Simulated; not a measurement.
Values are calculated unless marked as measured or tabulated.
Species: Ge2+. Configuration: [Ar] 3d10 4s2. Level of theory: scalar-relativistic Kohn-Sham, LB94 model potential, spin-polarised, spherical densities, finite nucleus; Fermi nuclear charge, rms radius 4.0742 fm (a radial shooting solver on a logarithmic mesh with Libxc functionals).

Unscreened Slater integrals over Kohn-Sham orbitals (cm^-1). They are taken over the spin-up orbitals. Empty in this configuration: 4p.

| integral | value |
|---|---|
| F0(4s,4s) | 105250 |
| F0(4s,3d) | 133460 |
| G2(4s,3d) | 13793 |
| F0(4s,3p) | 135060 |
| G1(4s,3p) | 9235.5 |
| F0(4s,3s) | 135480 |
| G0(4s,3s) | 6746.3 |
| F0(4s,4p) | 95742 |
| G1(4s,4p) | 63259 |
| F0(3d,3d) | 280290 |
| F2(3d,3d) | 130440 |
| F4(3d,3d) | 81285 |
| F0(3d,3p) | 291460 |
| F2(3d,3p) | 137940 |
| G1(3d,3p) | 169310 |
| G3(3d,3p) | 103300 |
| F0(3d,3s) | 295870 |
| G2(3d,3s) | 128580 |
| F0(3d,4p) | 114720 |
| F2(3d,4p) | 24760 |
| G1(3d,4p) | 9442.7 |
| G3(3d,4p) | 8305.0 |
| F0(3p,3p) | 305950 |
| F2(3p,3p) | 152730 |
| F0(3p,3s) | 310580 |
| G1(3p,3s) | 205350 |
| F0(3p,4p) | 115800 |
| F2(3p,4p) | 22042 |
| G0(3p,4p) | 5627.9 |
| G2(3p,4p) | 6463.2 |
| F0(3s,3s) | 315670 |
| F0(3s,4p) | 116080 |
| G1(3s,4p) | 6302.2 |
| F0(4p,4p) | 88673 |
| F2(4p,4p) | 46706 |

The run behind this took 4.2 s on one thread (processor not recorded).
